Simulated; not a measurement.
Es39+, configuration [Xe] 4f4 6s2 (not the ground configuration).

Calculated with a radial shooting solver on a logarithmic mesh with Libxc functionals: scalar-relativistic Kohn-Sham, PBE, spin-polarised, spherical densities, point nucleus; open shells are filled with parallel spins first (spin-orbit coupling, left out, can overturn this in heavy ions).

Energy parts (hartree):
part                       energy
total                 -32844.7880
kinetic                40374.6646
electron-nucleus      -81057.5451
Hartree                 8304.7177
exchange-correlation    -466.6252

Orbitals (lengths in bohr, moments of r in powers of bohr):
1s down: occ. 1; eigenvalue (hartree) -5183.249; <r^2> 0.0002103
1s up: occ. 1; eigenvalue (hartree) -5183.249; <r^2> 0.0002103
2s up: occ. 1; eigenvalue (hartree) -1047.735; <r^2> 0.003114
2s down: occ. 1; eigenvalue (hartree) -1047.725; <r^2> 0.003114
2p up: occ. 3; eigenvalue (hartree) -855.9284; <r^2> 0.002919
2p down: occ. 3; eigenvalue (hartree) -855.9184; <r^2> 0.002919
3s up: occ. 1; eigenvalue (hartree) -316.6726; <r^2> 0.01987
3s down: occ. 1; eigenvalue (hartree) -316.4124; <r^2> 0.01984
3p up: occ. 3; eigenvalue (hartree) -264.2405; <r^2> 0.02197
3p down: occ. 3; eigenvalue (hartree) -263.9548; <r^2> 0.02194
3d up: occ. 5; eigenvalue (hartree) -224.5713; <r^2> 0.01838
3d down: occ. 5; eigenvalue (hartree) -224.3490; <r^2> 0.01834
4s up: occ. 1; eigenvalue (hartree) -124.3675; <r^2> 0.08444
4s down: occ. 1; eigenvalue (hartree) -124.0027; <r^2> 0.08458
4p up: occ. 3; eigenvalue (hartree) -106.3097; <r^2> 0.09805
4p down: occ. 3; eigenvalue (hartree) -105.9816; <r^2> 0.09827
4d up: occ. 5; eigenvalue (hartree) -90.83956; <r^2> 0.1012
4d down: occ. 5; eigenvalue (hartree) -90.51382; <r^2> 0.1016
4f up: occ. 4; eigenvalue (hartree) -76.41154; <r^2> 0.08707
4f down: occ. 0; eigenvalue (hartree) -76.01381; <r^2> 0.08750
5s up: occ. 1; eigenvalue (hartree) -61.92559; <r^2> 0.2800
5s down: occ. 1; eigenvalue (hartree) -61.81242; <r^2> 0.2810
5p up: occ. 3; eigenvalue (hartree) -54.71818; <r^2> 0.3275
5p down: occ. 3; eigenvalue (hartree) -54.62909; <r^2> 0.3285
5d up: occ. 0; eigenvalue (hartree) -48.04666; <r^2> 0.3625
5d down: occ. 0; eigenvalue (hartree) -47.96472; <r^2> 0.3637
6s up: occ. 1; eigenvalue (hartree) -37.02116; <r^2> 0.7352
6s down: occ. 1; eigenvalue (hartree) -36.97449; <r^2> 0.7369
6p up: occ. 0; eigenvalue (hartree) -33.54837; <r^2> 0.8484
6p down: occ. 0; eigenvalue (hartree) -33.50853; <r^2> 0.8503

The highest occupied level is 6s down at -1006.1 eV. The configuration is held as typed, so some empty levels lie below it. Summed over all electrons, <r^2> = 6.500 bohr^2, which gives a Langevin (diamagnetic) susceptibility term of -5.15 x 10^-6 cm^3/mol.

Time and hardware: the run behind this needed 0.19 s (wall time) on one thread (processor not recorded).
